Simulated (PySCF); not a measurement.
Compound: TaCp2(SMe)2, C12H16S2Ta (doublet state).
Structure used (PBE0-D3(BJ)/def2-SVP), in Å, numbered top down from 1:
```
atom  x, y, z in Å
Ta1   -0.1333    0.2667    0.2138
C2    -0.6872   -0.8350    2.3453
C3    -1.9015   -0.5262    1.6921
C4    -1.9968    0.8929    1.6018
C5    -0.8305    1.4564    2.1748
C6    -0.0190    0.3764    2.6344
H7    -0.3007   -1.8314    2.5456
H8    -2.6377   -1.2461    1.3362
H9    -2.8250    1.4518    1.1708
H10   -0.6008    2.5164    2.2691
H11    0.9648    0.4651    3.0883
C12   -1.0819   -0.5973   -1.8082
C13    0.1542   -0.0037   -2.1968
C14    0.0641    1.3870   -1.9772
C15   -1.2154    1.6746   -1.4429
C16   -1.9310    0.4481   -1.3585
H17   -1.3440   -1.6500   -1.8882
H18    1.0303   -0.5369   -2.5579
H19    0.8540    2.1159   -2.1411
H20   -1.5805    2.6603   -1.1593
H21   -2.9592    0.3270   -1.0236
S22    1.8796    1.6421    0.5761
C23    3.1707    1.1949   -0.6170
H24    3.3411    0.1085   -0.6056
H25    4.0917    1.7169   -0.3217
H26    2.9098    1.5036   -1.6417
S27    1.5011   -1.5777    0.2202
C28    0.6113   -3.1010   -0.2170
H29    1.2763   -3.9548   -0.0198
H30    0.3364   -3.1250   -1.2831
H31   -0.3024   -3.2303    0.3848
```

Level of theory: PBE0-D3(BJ)/def2-SVP geometry optimisation, gas phase, def2 core potentials past Kr (PySCF).

Q: Which atoms are bound to Ta1, and at what distances?

A: 12 atoms: C12 2.395 Å, C16 2.395 Å, C5 2.397 Å, C4 2.406 Å, C6 2.426 Å, C15 2.429 Å, C3 2.437 Å, C13 2.443 Å, C2 2.462 Å, S27 2.464 Å, S22 2.465 Å, C14 2.469 Å. The nearest atom not counted as bound is H10, at 3.08 Å (others tie with it).

Q: List the angles at Ta1, the widest 15.

A: 
```csv
angle,degrees,distance of the outer atoms (Å)
C2–Ta1–C14,171.6,4.92
C6–Ta1–C13,169.8,4.85
C5–Ta1–C13,153.7,4.71
C6–Ta1–C12,151.3,4.67
C6–Ta1–C14,149.5,4.72
C2–Ta1–C13,146.2,4.69
C5–Ta1–C12,139.0,4.49
C2–Ta1–C15,138.6,4.57
C3–Ta1–C14,138.1,4.58
C15–Ta1–S27,137.0,4.55
C4–Ta1–S27,135.0,4.50
C4–Ta1–C13,133.6,4.46
C6–Ta1–C16,133.4,4.43
C3–Ta1–S22,133.2,4.50
C6–Ta1–C15,132.5,4.44
```

Q: Describe the arrangement about Ta1 in numbers.

A: Angles from 33.4° to 171.6°. Some of the bound atoms are bonded to each other. The Ta–C distances aren't all alike: 2.395 to 2.469 Å.

Q: What are the other bond lengths?

A: C2–C3 and 4 like bonds 1.414 Å; C3–C4 and 4 like bonds 1.424 Å; S22–C23, S27–C28 1.816 Å. (A selection.)

Q: Give some angles away from the centre.

A: Ta1–C2–C3 72.3°, C3–C2–C6 108.3°, Ta1–C3–C2 74.2°, Ta1–C6–C2 74.6°, Ta1–S22–C23 110.3°, Ta1–S27–C28 107.6°.

Q: What are the rotational constants (commonest isotopes, rigid rotor)?

A: A = 521.6, B = 472.8, C = 462.9 MHz: an asymmetric top.

Point group: C1 (no symmetry element, even within 0.4 Å). Charge 0, doublet. ⟨S²⟩ = 0.755 (exact for a doublet: 0.75). No PBE0-D3(BJ)/def2-SVP frequencies stand behind this structure, so it isn't proved a minimum.

The PBE0-D3(BJ)/def2-SVP geometry optimisation behind this (31 atoms in its input) needed 43 min (wall time) on one thread of Intel Xeon 6975P-C, with a peak memory of 2.5 GiB. The host was shared with other jobs, which can slow a run.
